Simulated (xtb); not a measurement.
Someone meant to run GFN2-xTB (xtb) on Cl2F4Ga2, singlet, at a GFN2-xTB geometry (such geometries of metal compounds can be far from the true shape), atoms displaced at random by about 0.06 Å a coordinate.

xtb was given this input:
```
$ xtb mol.xyz --gfn 2 --chrg 0 --uhf 0 --ohess --alpb dfm --json

# file mol.xyz
8

Ga     1.53748334     0.02417112    -0.10466023
Ga    -1.43730097    -0.02215819    -0.01325052
Cl     0.04293652     1.59186342     0.00602401
F      2.46613797    -0.10278821     1.37252800
F      2.42134667    -0.03290968    -1.43785956
Cl    -0.08258109    -1.71931580     0.07610983
F     -2.40503647    -0.03941074     1.53689109
F     -2.36369155    -0.00273480    -1.44166095
```

It wrote (shortened):

```
   ID    Z sym.   atoms
    1   31 Ga     1, 2
    2   17 Cl     3, 6
    3    9 F      4, 5, 7, 8

           -------------------------------------------------
          |                Calculation Setup                |
           -------------------------------------------------

molecular fragmentation (1/2 indicates fragments):
11111112
# atoms in fragment 1/2:     7     1
 fragment masses (1/2) :      267.35       19.00
CMA distance (Bohr)    :   5.634
constraining FC (au)   :  0.0500
########################################################################
[ERROR] Program stopped due to fatal error
-2- Could not setup defaults
-1- solv_model_loadInternalParam: solvent: 'dfm' is not parametrized
########################################################################
```

Q: Diagnose this run.

A: The solvent name is misspelt. The program stops before any SCF cycle: `-1- solv_model_loadInternalParam: solvent: 'dfm' is not parametrized`. Mend: a solvent from the ALPB list, or none as in the mended run.
```diff
-$ xtb mol.xyz --gfn 2 --chrg 0 --uhf 0 --ohess --alpb dfm --json
+$ xtb mol.xyz --gfn 2 --chrg 0 --uhf 0 --ohess --json
```
The mended run converges to -30.82379 Eh.
